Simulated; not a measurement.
Family: H-ended Si [110] rods of face-fused adamantane cages. All species are isolated molecules in the gas phase. Each species was relaxed from one start; no search for lower structures was made at this level.

All values below come from PBE0-D3(BJ)/def2-SVP // PBE-D3(BJ)/def2-SVP.

| species | vertical ionisation energy (Delta-SCF) (eV) | HOMO–LUMO gap (eV) | HOMO (eV) |
|---|---|---|---|
| Si10H16 rod of 1 cage | 9.14 | 6.70 | -7.86 |
| Si14H20 rod of 2 cages | 8.49 | 6.09 | -7.34 |
| Si18H24 rod of 3 cages | 8.18 | 5.70 | ___ |
| Si22H28 rod of 4 cages | 7.89 | 5.30 | ___ |
| Si30H36 rod of 6 cages | 7.50 | ___ | -6.63 |

Task: Fill in the missing entries.

Result: 
- Si18H24 rod of 3 cages, HOMO (eV): -7.13
- Si22H28 rod of 4 cages, HOMO (eV): -6.91
- Si30H36 rod of 6 cages, HOMO–LUMO gap (eV): 4.75
